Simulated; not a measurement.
Gas-phase electronic energies from the program, PBE0-D4/def2-TZVP geometries. CCSD(T)/CBS adds triple-zeta CCSD(T) − MP2 to the extrapolated MP2 energy (def2 sets, frozen cores). For Ga outer-core shells are correlated without core-valence functions, which leaves a few kJ/mol of doubt a bond. Scalar relativity is left out up to krypton. One conformer a species, not always the lowest.

Reaction (cleavage of the Si–Al bond): `C[SiH2][Al]([CH3])[Cl]` + `[SH][GaH2]` → `C[SiH2][S][GaH2]` + `[CH3][AlH][Cl]`

```
                 species  CCSD/CBS(def2) energy (Eh)
`C[SiH2][Al]([CH3])[Cl]`                 -1071.84955
            `[SH][GaH2]`                 -2323.51917
      `C[SiH2][S][GaH2]`                 -2653.08771
        `[CH3][AlH][Cl]`                  -742.30589
```

(1) Work out ΔE.

Largest T1 diagnostic among the species: 0.013.

Answers

(1) ΔE = (-2653.08771) + (-742.30589) − (-1071.84955) − (-2323.51917) = -0.02488 Eh = -65.3 kJ/mol. CCSD(T)/CBS gives -65.6 kJ/mol.

From PBE to PBE0 (25 % exact exchange), in def2-TZVPP and without D4, ΔE moves by −5.8 kJ/mol. The D4 term adds −6.9 kJ/mol with B3LYP and −3.3 kJ/mol with PBE0; it sums over pairs of atoms, weighted by their polarisabilities, and B3LYP, whose exchange is more repulsive, gets the larger term.

B3LYP here is the variant with VWN-RPA as its local correlation; programs differ in this.

Wall times of runs on species here (5 to 13 atoms): PBE0-D4/def2-TZVPP single point (4 runs), 1.5 to 6.5 s each on 2 to 4 threads; PBE0-D4/def2-TZVP vibrational analysis (3 runs), 30 to 58 s each on 2 threads, plus one NVIDIA H100 GPU for one of the runs. They ran on AMD EPYC 7R13 or AMD EPYC 9R45 (where recorded). Some hosts and some GPUs were shared, so the times are rough. The program was a development build.
